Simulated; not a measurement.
A run on C₂H₁₂B₂N₂ (`C[B@H-]1[NH2+][B@@H-](C)[NH2+]1`) with other settings.

```yaml
crystal:
  periodic: [false, false, false]
  atoms:
    - {symbol: C, position_ang: [-0.147813, -1.293428, 1.539359]}
    - {symbol: B, position_ang: [0.762113, -0.491226, 0.715242]}
    - {symbol: N, position_ang: [0.573742, -0.698054, -0.734578]}
    - {symbol: B, position_ang: [0.254179, 0.739104, -0.847332]}
    - {symbol: C, position_ang: [-1.092769, 0.995483, -1.367586]}
    - {symbol: N, position_ang: [0.362158, 0.926481, 0.613305]}
    - {symbol: H, position_ang: [-1.116295, -1.194167, 1.267753]}
    - {symbol: H, position_ang: [0.073554, -2.274700, 1.486284]}
    - {symbol: H, position_ang: [-0.087397, -1.038436, 2.512008]}
    - {symbol: H, position_ang: [1.843967, -0.562443, 0.970892]}
    - {symbol: H, position_ang: [-0.128551, -1.268870, -0.955729]}
    - {symbol: H, position_ang: [1.330922, -0.973011, -1.197204]}
    - {symbol: H, position_ang: [1.086089, 1.273356, -1.360496]}
    - {symbol: H, position_ang: [-1.169609, 0.736552, -2.338032]}
    - {symbol: H, position_ang: [-1.330553, 1.972782, -1.312267]}
    - {symbol: H, position_ang: [-1.810869, 0.488254, -0.868955]}
    - {symbol: H, position_ang: [1.003645, 1.539795, 0.887689]}
    - {symbol: H, position_ang: [-0.441384, 1.133015, 1.037121]}
basis:
  gaussian: {orbitals: def2-TZVPP, fitting: {mean_field: cc-pVTZ-jkfit}}
hamiltonian: {xc: {name: RPBE}}
```

```sh
$ dft run in.yaml --threads 4 --pin off --events-out ev --progress --plain --max-ram 11315MiB
```

Output, abridged:

```
Functional definition: RPBE
834 factors; integrals over basis functions are off by at most 6.6e-1 eV
mean field evaluation 1: about -6573.4529 eV, gradient 1.2e2 eV
mean field evaluation 2: about -6481.3021 eV, gradient 2.2e2 eV
mean field evaluation 4: about -6603.8860 eV, gradient 1.8e1 eV
mean field evaluation 8: about -6604.5428 eV, gradient 2.6e-1 eV
mean field evaluation 16: about -6604.5430 eV, gradient 5.0e-5 eV
mean field -6604.54295119 eV, -242.7124767361 hartree, gradient 5.0e-5 eV, S^2 0.000000; 0 other end points of the search recorded, 0 dependent functions left out
reference -6604.54300318 eV, -242.7124786468 hartree; 24, 24 occupied and 330, 330 virtual orbitals, 834 factors
Total energy: -6604.54300318 eV, -242.7124786468 hartree
```

It took 4.1 s on 4 threads of an Intel Xeon Platinum 8375C on a shared host, with 0.73 GiB of host memory at the peak.
